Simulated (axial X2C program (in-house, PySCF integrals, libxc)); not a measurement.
**Spin–orbit effects down a group: molecules with Na, MP2**

All values come from calculations with an in-house all-electron X2C program for linear molecules (integrals from PySCF), spin-free (one-electron X2C) or two-component (2c: spin–orbit coupling with atomic mean-field Coulomb and Gaunt terms, which also bring small scalar terms), in Dyall basis sets with cores contracted in-house; open shells are unrestricted.

Basis sets: At dyall-cv3z, Cl dyall-av3z, F dyall-av3z, I dyall-cv3z, Na dyall-cv3z. Frozen shells (counts by l): NaF Na 2s1p, F 1s, 8 electrons correlated; NaCl Cl 2s1p, Na 2s1p, 8 electrons correlated; NaI I 4s3p2d, Na 2s1p, 8 electrons correlated; NaAt At 5s4p3d1f, Na 2s1p, 8 electrons correlated. Where the outer core of a metal is frozen, bonds come out longer and ionisation energies lower.

```
molecule  spin-free state  Re (Å)  ωe (cm⁻¹)  De (eV)  2c state  Re 2c (Å)  ωe 2c (cm⁻¹)  De 2c (eV)
     NaF   M_S = 0, Λ = 0   1.959      512.2     5.19     Ω = 0      1.959         512.1        5.18
    NaCl   M_S = 0, Λ = 0   2.397      351.0     4.26     Ω = 0      2.398         350.9        4.22
     NaI   M_S = 0, Λ = 0   2.753      252.2     3.28     Ω = 0      2.755         251.3        3.00
    NaAt   M_S = 0, Λ = 0   2.833      233.7     2.98     Ω = 0      2.849         226.6        2.23
```

**Question.** Work out the shifts from the spin-free to the two-component result.

**Answer.** 

| molecule | 2c state | ΔRe (Å) | Δωe (cm⁻¹) | ΔDe (eV) |
| --- | --- | --- | --- | --- |
| NaF | Ω = 0 | 0.000 | -0.1 | -0.01 |
| NaCl | Ω = 0 | 0.001 | -0.1 | -0.04 |
| NaI | Ω = 0 | 0.002 | -0.9 | -0.28 |
| NaAt | Ω = 0 | 0.016 | -7.1 | -0.75 |

Shifts of one unit in the last digit are rounding.

Each entry is the lowest single determinant of a limited PBE0 search at one distance. De goes to single-determinant-based atoms at the same level (for ions the charge split of lowest energy) and is withheld (n/a) where an atom does not fit its ground term or J level. Main or longest-lived isotopes.

Run times: 8 timed runs behind this (inputs of 2 atoms) took 0.93 to 7.1 s of wall time each (median 1.9 s), on one thread of various Arm Neoverse and Intel Xeon processors. The hosts were shared, so the times are rough.
